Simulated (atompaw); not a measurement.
**Cr: PAW (atompaw) pseudisation with PBE, scalar-relativistic reference atom.**

atompaw 4.2.0.5 input, output lines left out:

```
Cr 24
GGA-PBE scalarrelativistic loggrid 1500 logderivrange -8 5 326
4 4 3 0 0 0
4 0 0
4 1 0
3 2 5
0 0 0
c
c
v
v
c
v
v
v
2
1.70 1.30 1.40 1.50
n
n
y
3.3
n
custom polynom2 7 10 vanderbiltortho besselshape
3 1 ultrasoft
1.60
1.70
1.50
1.70
1.70
1.20
```

All-electron outer shells of the reference configuration (PBE, scalar-relativistic, ld1.x):

```json
{"shell": "2p", "level (eV)": "-567.50", "outermost node (bohr)": "–", "outermost maximum (bohr)": "0.20"}
{"shell": "3s", "level (eV)": "-80.98", "outermost node (bohr)": "0.36", "outermost maximum (bohr)": "0.78"}
{"shell": "3p", "level (eV)": "-52.47", "outermost node (bohr)": "0.33", "outermost maximum (bohr)": "0.80"}
{"shell": "4s", "level (eV)": "-9.95", "outermost node (bohr)": "1.12", "outermost maximum (bohr)": "2.58"}
{"shell": "3d", "level (eV)": "-9.88", "outermost node (bohr)": "–", "outermost maximum (bohr)": "0.85"}
{"shell": "4p", "level (eV)": "-6.00", "outermost node (bohr)": "1.24", "outermost maximum (bohr)": "3.27"}
```

(1) Estimate the cutoffs (Ry, on a coarse ladder) from which the occupation-weighted sum of valence levels, in a spherical-Bessel basis at the reference potential, stays within 10 and 1 mRy of its value at 400 Ry.

(2) Does the potential have ghost states?

(3) Is the overlap operator S = 1 + Σ q|β⟩⟨β| positive definite (Bessel basis up to 400 Ry)?

(4) Which valence shell sets the plane-wave cutoff?

Results:

(1) 45 Ry and 230 Ry.

(2) No extra level below or beside the all-electron valence levels (s, p, d, f tested).

(3) Yes: its lowest eigenvalue is 0.79 (p channel).

(4) 3p: its level needs 45 Ry to come within 1 mRy, against 35 Ry for 3d.

Cost: the atompaw run behind this took 1.9 s of wall time on one thread (processor not recorded).
